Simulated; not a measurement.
All-electron atom: the antimony ion Sb44+ in [He] 2s2 2p3. All-electron calculation, Dirac Kohn-Sham, PBE, spin-unpolarised, spherical densities, finite nucleus; open shells fill j = l - 1/2 first; Fermi nuclear charge, rms radius 4.6802 fm. Program: a radial shooting solver on a logarithmic mesh with Libxc functionals.

Unscreened Slater integrals over Kohn-Sham orbitals (eV). Large and small components are both included.

\begin{tabular}{lr}
integral & value \\ \hline
F0(2p3/2,2p3/2) & 239.29 \\
F2(2p3/2,2p3/2) & 114.68 \\
F0(2p3/2,2p1/2) & 245.19 \\
G2(2p3/2,2p1/2) & 113.55 \\
F0(2p3/2,2s1/2) & 220.97 \\
G1(2p3/2,2s1/2) & 123.80 \\
F0(2p3/2,1s1/2) & 323.43 \\
G1(2p3/2,1s1/2) & 60.212 \\
F0(2p1/2,2p1/2) & 251.70 \\
F0(2p1/2,2s1/2) & 225.44 \\
G1(2p1/2,2s1/2) & 121.69 \\
F0(2p1/2,1s1/2) & 343.22 \\
G1(2p1/2,1s1/2) & 63.764 \\
F0(2s1/2,2s1/2) & 209.45 \\
F0(2s1/2,1s1/2) & 296.82 \\
G0(2s1/2,1s1/2) & 32.166 \\
F0(1s1/2,1s1/2) & 905.60 \\
\end{tabular}

Cost: the calculation behind this needed 0.05 s (wall time) on one thread (processor not recorded).
